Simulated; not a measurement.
Trial structure: C2H8OSi2 (intended: SMILES OC1[SiH2]C[SiH2]1), H13 moved onto C4.

```xyz
13

O     -0.6541     1.8914     0.6451
C     -0.3125     0.9935    -0.3712
Si     1.2571     0.0799     0.0596
C      0.1951    -1.4548     0.1242
Si    -1.3755    -0.5441    -0.3118
H     -1.4568     2.3770     0.3220
H     -0.2677     1.4691    -1.3752
H      2.2066     0.0492    -1.0624
H      1.7791     0.4511     1.3832
H      0.4794    -2.1898    -0.6565
H      0.1538    -1.8880     1.1446
H     -2.3339    -0.5211     0.8031
H      0.3294    -0.7134    -0.7045
```
Charge 0, spin multiplicity 1.

Method: PBE/def2-TZVP, restricted as run.

After 54 energy evaluations the energy has fallen by 546.7 kJ/mol and it rearranges, SMILES C[SiH2]/[SiH]=C/O. Against the start: No longer counted as bonds: C2–Si3 (1.87 → 3.46 Å), Si3–H13 (1.44 → 2.50 Å), C4–Si5 (1.87 → 3.56 Å). Newly counted as bonds: Si3–Si5 (2.73 → 2.32 Å). The end point (C1): minimum.

Final geometry:
```xyz
13

O     -2.1721     2.6593     0.6505
C     -1.0478     1.9776     0.2942
Si     1.1715    -0.5102    -0.6190
C      1.0905    -2.0134     0.5221
Si    -0.8266     0.6510    -0.8546
H     -2.9519     2.1922     0.2962
H     -0.1687     2.4764     0.7184
H      1.6555    -0.9449    -1.9694
H      2.1416     0.5047    -0.0918
H      0.7885    -1.7155     1.5353
H      2.0750    -2.5017     0.5772
H     -2.1192    -0.0270    -1.2083
H      0.3636    -2.7487     0.1495
```

Bonds are judged by distance (1.2 times the sum of covalent radii, 1.32 for bridging hydrogen, 1.5 where pieces are held stiffly; atoms across a flat four-ring of two O, N, S or halogen bridges, and doubly bridged s-block atoms, are not joined).
